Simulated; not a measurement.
`[CH3][Al]([CH3])[CH2]Cl` + `[AlH3]` → `[CH3][Al]([AlH2])[CH2]Cl` + CH₄  (formal exchange of groups at the Al–C bond)

Calculated with an electronic-structure code (gas phase, PBE0-D4/def2-TZVP geometries, no zero-point term in ΔE). CCSD(T)/CBS adds triple-zeta CCSD(T) − MP2 to the extrapolated MP2 energy (def2 sets, frozen cores). This one scheme is used for every species. DFT in def2-TZVPP. Each species was taken in one conformer, which may not be the lowest. Close contacts that the SMILES don't draw, and that count in the energies: Cl···Al 2.50 Å in `[CH3][Al]([CH3])[CH2]Cl`; Cl···Al 2.50 Å in `[CH3][Al]([AlH2])[CH2]Cl`.

| species | r2SCAN-D4 energy (Eh) |
| --- | --- |
| `[CH3][Al]([CH3])[CH2]Cl` | -821.72107 |
| `[AlH3]` | -244.16815 |
| `[CH3][Al]([AlH2])[CH2]Cl` | -1025.39188 |
| CH₄ | -40.50108 |

(1) Work out ΔE.

Largest T1 diagnostic among the species: 0.011.

## Answers

(1) ΔE = (-1025.39188) + (-40.50108) − (-821.72107) − (-244.16815) = -0.00374 Eh = -0.10 eV. CCSD(T)/CBS gives -0.11 eV.

Wall-clock times of runs on species here (4 to 13 atoms): PBE0-D4/def2-TZVPP single point (4 runs), 0.25 to 7 s each; CCSD(T)/def2-TZVPP single point (4 runs), 0.55 s to 5.1 min each. They ran on 2 to 4 threads of Arm Neoverse N1 or Arm Neoverse V2 (where recorded). Some hosts were shared, and the program was a development build.
